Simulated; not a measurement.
Ra2+, configuration [Rn].

Calculated with a radial shooting solver on a logarithmic mesh with Libxc functionals: Dirac Kohn-Sham, B86b exchange with PBE correlation, spin-unpolarised, spherical densities, finite nucleus; Fermi nuclear charge, rms radius 5.7211 fm.

Energy parts (eV):
| part | energy |
|---|---|
| total | -681367.02 |
| kinetic | 815296.52 |
| electron-nucleus | -1740703.56 |
| Hartree | 256091.36 |
| exchange-correlation | -12051.33 |

Orbitals (lengths in bohr, moments of r in powers of bohr):
orbital  occ.  eigenvalue (eV)      <r>  small-component weight
1s1/2       2        -103920.3  0.01457                1.15e-01
2s1/2       2        -19090.15  0.06046                2.68e-02
2p1/2       2        -18395.14  0.04921                2.70e-02
2p3/2       4        -15319.73  0.05890                2.32e-02
3s1/2       2        -4743.861   0.1572                9.15e-03
3p1/2       2        -4425.238   0.1480                9.10e-03
3p3/2       4        -3725.204   0.1655                8.00e-03
3d3/2       4        -3207.243   0.1431                7.89e-03
3d5/2       6        -3062.065   0.1484                7.60e-03
4s1/2       2        -1172.914   0.3438                3.25e-03
4p1/2       2        -1030.788   0.3429                3.15e-03
4p3/2       4        -852.6045   0.3785                2.73e-03
4d3/2       4        -622.5040   0.3778                2.52e-03
4d5/2       6        -589.4002   0.3888                2.42e-03
4f5/2       6        -288.2678   0.3850                2.07e-03
4f7/2       8        -280.0373   0.3906                2.03e-03
5s1/2       2        -253.4549   0.7326                9.82e-04
5p1/2       2        -200.5387   0.7681                8.92e-04
5p3/2       4        -161.4769   0.8493                7.52e-04
5d3/2       4         -84.4859   0.9788                5.67e-04
5d5/2       6         -78.9361    1.010                5.36e-04
6s1/2       2         -46.9491    1.674                2.18e-04
6p1/2       2         -32.8795    1.897                1.68e-04
6p3/2       4         -27.1127    2.131                1.33e-04
7s1/2       0         -12.5357    3.938                4.36e-05
6d3/2       0         -11.8947    3.129                5.99e-05
6d5/2       0         -11.4597    3.231                5.63e-05
5f5/2       0          -8.3186    2.296                1.31e-04
5f7/2       0          -8.0378    2.383                1.23e-04

The highest occupied level is 6p3/2 at -27.113 eV. Summed over all electrons, <r^2> = 57.76 bohr^2, which gives a Langevin (diamagnetic) susceptibility term of -45.7 x 10^-6 cm^3/mol. The electron density at the nucleus is 4.435e+06 e/bohr^3. For comparison, the ionisation energy in NIST's Atomic Spectra Database is 31 eV (theoretical). In exact Kohn-Sham theory the highest level is minus the ionisation energy, but local and semilocal functionals leave it too shallow, through self-interaction and a potential that decays too fast; potentials with the right tail come closer.

Run time: the calculation behind this took 0.22 s of wall time on one thread (processor not recorded).
